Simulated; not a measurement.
Program: an electronic-structure code.

Input:

```yaml
crystal:
  lattice:
    - [0.0, 5.43, 5.43]
    - [5.43, 0.0, 5.43]
    - [5.43, 5.43, 0.0]
  atoms:
    - { symbol: Si, position: [-0.04839576, -0.03091031, 0.07944285] }
    - { symbol: Si, position: [0.11881829, 0.10794008, 0.13912279] }
    - { symbol: Si, position: [-0.00673719, 0.01720054, 0.51377209] }
    - { symbol: Si, position: [0.09177831, 0.13750838, 0.67094788] }
    - { symbol: Si, position: [-0.01304801, 0.47699829, -0.00518514] }
    - { symbol: Si, position: [0.11361898, 0.61496162, 0.09260363] }
    - { symbol: Si, position: [0.05855729, 0.49644943, 0.51458855] }
    - { symbol: Si, position: [0.15062048, 0.64365194, 0.63763163] }
    - { symbol: Si, position: [0.49176175, 0.00249338, -0.00401719] }
    - { symbol: Si, position: [0.59054848, 0.15199684, 0.12001845] }
    - { symbol: Si, position: [0.46240934, 0.03559005, 0.49695552] }
    - { symbol: Si, position: [0.61894869, 0.12783808, 0.62137476] }
    - { symbol: Si, position: [0.49689201, 0.52364772, -0.04343695] }
    - { symbol: Si, position: [0.61328616, 0.62788146, 0.10974667] }
    - { symbol: Si, position: [0.51651974, 0.50052109, 0.48341671] }
    - { symbol: Si, position: [0.64742811, 0.66789955, 0.54941905] }
    - { symbol: C, position: [0.90829233, 0.70699265, 0.33375749] }
magnetization:
  spin_polarized: true
basis:
  ecutwfc: 420.0
kpoints:
  mp_grid: { grid: [2, 2, 2] }
hamiltonian:
  xc: pbe
  pseudopotentials: { kind: paw, paw: { folder: soft_1 } }
scf:
  occupations: { method: gaussian, width: 0.05 }
  lower_state_search: "off"
  max_iter: 65
neb:
  images: 3
  f_tol: 0.05
  max_iterations: 8
  order_check: false
  final_atoms:
    - { symbol: Si, position: [0.01924675, -0.01006608, 0.00083957] }
    - { symbol: Si, position: [0.12493998, 0.11944532, 0.13842587] }
    - { symbol: Si, position: [0.01449194, -0.01880594, 0.51169333] }
    - { symbol: Si, position: [0.12499053, 0.1244848, 0.62585453] }
    - { symbol: Si, position: [0.00787181, 0.49296023, 0.0063917] }
    - { symbol: Si, position: [0.12481023, 0.61715897, 0.13873638] }
    - { symbol: Si, position: [0.01430236, 0.49242498, 0.51199625] }
    - { symbol: Si, position: [0.15193604, 0.60781636, 0.6323819] }
    - { symbol: Si, position: [0.49809212, -0.01662547, 0.01168694] }
    - { symbol: Si, position: [0.65234347, 0.14831144, 0.05111228] }
    - { symbol: Si, position: [0.47260888, 0.0598609, 0.40824879] }
    - { symbol: Si, position: [0.6459915, 0.08053399, 0.6443508] }
    - { symbol: Si, position: [0.49800926, 0.50686757, 0.01191067] }
    - { symbol: Si, position: [0.63338815, 0.60949642, 0.14781059] }
    - { symbol: Si, position: [0.52636799, 0.47569372, 0.52246893] }
    - { symbol: Si, position: [0.64574625, 0.62951866, 0.64440384] }
    - { symbol: C, position: [0.65488682, 0.89741522, 0.55060156] }
  optimiser: bfgs
```

Command:

```bash
$ dft run input.yaml --threads 2 --pin off --max-ram 5120MiB --backend cpu --events-out ev --progress --plain --runs-dir out
```

Question: What happens when this is run?

Answer: The input was rejected before any iteration.

```
Error: YAML parse error: error: line 60 column 14: unknown variant `bfgs`, expected one of quadratic_models, fire, lbfgs
  --> <input>:60:14
   |
58 |     - { symbol: Si, position: [0.64574625, 0.62951866, 0.64440384] }
59 |     - { symbol: C, position: [0.65488682, 0.89741522, 0.55060156] }
60 |   optimiser: bfgs
   |              ^ unknown variant `bfgs`, expected one of quadratic_models, fire, lbfgs
61 | checkpoint: { write: ck, compress: false, write_wavefunctions: false, write_ev…
```

Time and hardware: the PBE path search behind this (17 atoms in its input) lasted 0.05 s of wall time on 2 threads of AMD EPYC 7R43 (Zen 3). The host was shared with other jobs. The program was a development build.
